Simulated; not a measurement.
# Two structures, one formula

The two ends of one reaction step of C₂H₁₄AlNOSi₂, singlet (PBE0-D4/def2-TZVP).

A:

```
atom    x (Å)    y (Å)    z (Å)
 Al1  -0.0029   0.6254  -0.9696
  C2   1.2095   1.5217   1.7639
  C3   1.8076   0.4126  -1.6226
  N4  -0.8776  -0.7932  -0.2737
 Si5  -2.4911  -0.6994   0.3336
 Si6  -0.0602  -2.3158  -0.1533
  H7   0.6752   2.2286   1.1246
  O8  -0.8059   2.1044  -1.1799
  H9   1.1340   1.8664   2.7949
 H10   0.7675   0.5246   1.7021
 H11   2.2566   1.4772   1.4674
 H12   1.8150  -0.0378  -2.6200
 H13   2.4062  -0.2339  -0.9750
 H14   2.3113   1.3795  -1.6962
 H15  -2.5638  -1.0698   1.7744
 H16  -2.9847   0.7001   0.1957
 H17  -3.4220  -1.5925  -0.4086
 H18   0.5254  -2.7234  -1.4588
 H19   1.0485  -2.2714   0.8415
 H20  -1.0343  -3.3551   0.2819
 H21  -1.7143   2.2518  -0.9223
```

B:

```
atom    x (Å)    y (Å)    z (Å)
 Al1   0.6460   0.4859  -0.0024
  C2   0.8993   1.4474   1.6940
  C3   2.1278   0.1992  -1.2463
  N4  -0.6300  -0.8611   0.0362
 Si5  -2.1193  -0.5879   0.8211
 Si6  -0.2939  -2.3506  -0.7618
  H7  -0.4123   2.7286  -0.6919
  O8  -0.5477   1.8097  -0.9482
  H9  -0.0398   1.6652   2.2155
 H10   1.5042   0.8525   2.3867
 H11   1.4286   2.3991   1.5671
 H12   1.8016  -0.2143  -2.2058
 H13   2.8716  -0.4910  -0.8357
 H14   2.6547   1.1355  -1.4604
 H15  -2.0495  -0.5416   2.3073
 H16  -2.6468   0.7744   0.4199
 H17  -3.1663  -1.5637   0.4187
 H18  -0.4218  -2.2512  -2.2447
 H19   1.0927  -2.8078  -0.4712
 H20  -1.2394  -3.4054  -0.2990
 H21  -1.4596   1.5770  -0.6993
```

Basis: def2-TZVPP; cores frozen in the correlated methods. B3LYP uses VWN-RPA correlation.

Which structure is lower at CCSD(T), and by how much? (An estimate is asked for; the value comes from the calculation.)

By the calculation: A, by 18.31 kcal/mol (electronic energy, against the other). By their contacts, A is a complex of CH₁₀AlNOSi₂ ([CH3][Al]([OH])[N]([SiH3])[SiH3]) + CH₄ and B is C₂H₁₄AlNOSi₂ ([CH3][Al]([CH3])([OH2])[N]([SiH3])[SiH3]).

All methods give the same order:

```tsv
method	E(B) − E(A) (kcal/mol)
SPW92	12.74
PBE-D4	17.03
BLYP-D4	20.41
r2SCAN-D4	18.01
B97M-V	18.48
PBE0-D4	16.42
B3LYP-D4	19.72
r2SCAN0-D4	17.38
BHLYP-D4	19.47
CAM-B3LYP-D4	19.33
wB97X-V	18.31
wB97M-V	17.79
B2PLYP	20.30
PBE-QIDH	17.04
RPA on PBE	18.65
HF	23.08
MP2	18.70
CCSD	18.92
CCSD(T)	18.31
```

No T1 diagnostic of these runs exceeds 0.012.

Labels in which every atom is bracketed show which atoms are joined, not bond orders.

For scale, one of the runs: CCSD(T)/def2-TZVPP, 446 basis functions, launched by `dft run in.yaml --threads 4 --pin off --events-out ev --progress --plain --max-ram 46080MiB --backend cuda --devices 0, --max-vram 37GiB`. Time: 36 s of wall clock on 4 CPU threads of an AMD EPYC 7R13 and a share of one NVIDIA H100; the host was shared. Peak host memory: 1.1 GiB.
